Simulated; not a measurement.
Values are calculated unless marked as measured or tabulated.
Initial-state core-level shifts of neutral fermium when its valence configuration changes from [Rn] 5f12 7s2. Level of theory: non-relativistic Kohn-Sham, PBEsol, spin-unpolarised, spherical densities, point nucleus; relativity is left out, which matters for an element this heavy (a radial shooting solver on a logarithmic mesh with Libxc functionals). Shifts are changes of the shell-averaged eigenvalues in eV (positive: less bound); the change of the density at the nucleus, which sets a Mossbauer isomer shift, is in e/bohr^3, on a base of 7.235e+05.

valence                3d       4s       4p       5p  density at nucleus
5f11 7s2 7p1      -10.592  -10.480  -10.480  -10.055              +21.57
5f12 6d1 7s1       +1.629   +1.627   +1.627   +1.645              -10.47
5f11 6d1 7s2       -7.172   -7.070   -7.070   -6.635              +15.47
5f12 7p2           -2.210   -2.212   -2.212   -2.211              -16.36
5f13 7s1           +8.826   +8.768   +8.767   +8.494              -23.85
5f12 7s1 7p1       -1.142   -1.143   -1.143   -1.142               -7.74
5f10.5 6d1.5 7s2  -10.786  -10.616  -10.615   -9.914              +23.17
5f12 6d2           +2.553   +2.550   +2.550   +2.583              -18.36
5f10 6d2 7s2      -14.448  -14.200  -14.199  -13.197              +30.91

Timing: 10 timed runs behind this took 0.18 to 0.26 s of wall time each (median 0.2 s), on one thread (processor not recorded).
